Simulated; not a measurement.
`[CH3][Ta](=[S])([Cl])[Cl]` + `ClC1=C[SiH2]1` → `[S]=[Ta]([Cl])([Cl])[Cl]` + `CC1=C[SiH2]1` at 400 K and 1 bar (redistribution).

Program: an electronic-structure code. Geometries: PBE0-D4/def2-TZVP. ΔE: electronic, gas phase. CCSD(T)/CBS adds triple-zeta CCSD(T) − MP2 to the extrapolated MP2 energy (def2 sets, frozen cores). def2 core potentials past Kr. For Ta outer-core shells are correlated without core-valence functions, which leaves a few kJ/mol of doubt a bond.

```json
{"species": "`[CH3][Ta](=[S])([Cl])[Cl]`", "CCSD(T)/CBS energy (Eh)": "-1414.26851", "H − E (kJ/mol)": "138.8", "S (J/(mol·K))": "427.5"}
{"species": "`ClC1=C[SiH2]1`", "CCSD(T)/CBS energy (Eh)": "-826.68601", "H − E (kJ/mol)": "124.1", "S (J/(mol·K))": "320.9"}
{"species": "`[S]=[Ta]([Cl])([Cl])[Cl]`", "CCSD(T)/CBS energy (Eh)": "-1834.25051", "H − E (kJ/mol)": "46.3", "S (J/(mol·K))": "402.7"}
{"species": "`CC1=C[SiH2]1`", "CCSD(T)/CBS energy (Eh)": "-406.77515", "H − E (kJ/mol)": "223.2", "S (J/(mol·K))": "328.7"}
```

H − E and S are ideal-gas, rigid-rotor, harmonic terms from PBE0-D4/def2-TZVP. 1 Eh = 2625.50 kJ/mol, R = 8.31446 J/(mol·K).

Problem. By hand: ΔE, ΔH, ΔS and ΔG.

Solution. ΔE = (-1834.25051) + (-406.77515) − (-1414.26851) − (-826.68601) = -0.07114 Eh = -186.8 kJ/mol. Δ(H − E) = 46.3 + 223.2 − 138.8 − 124.1 = 6.6, so ΔH = -180.2 kJ/mol. ΔS = 402.7 + 328.7 − 427.5 − 320.9 = -17.0 J/(mol·K). ΔG = -180.2 − 400 × (-17.0)/1000 = -173.4 kJ/mol.

Problem. By hand: the equilibrium constant, and the temperature at which ΔG would vanish if ΔH and ΔS stayed fixed.

Solution. log₁₀ K = −ΔG/(RT ln 10) = 22.6. ΔG = 0 at ΔH/ΔS = 10600 K, far beyond where these terms or the molecules hold.

ΔH outweighs TΔS. A doubt of 5 kJ/mol in ΔE shifts log₁₀ K by 0.7 here. These are equilibria of isolated gas molecules and say nothing of rates. Largest T1 diagnostic: 0.020 (customary marks: 0.02 for closed shells, 0.045 for open ones).

Wall-clock times of runs on species here (5 to 10 atoms): PBE0-D4/def2-TZVP relaxation (4 runs), 21 to 30 s each; PBE0-D4/def2-TZVP vibrational analysis (4 runs), 88 s to 2.9 min each. They ran on 2 to 4 threads of Arm Neoverse V1 or Arm Neoverse V2. The hosts were shared, and the program was a development build.
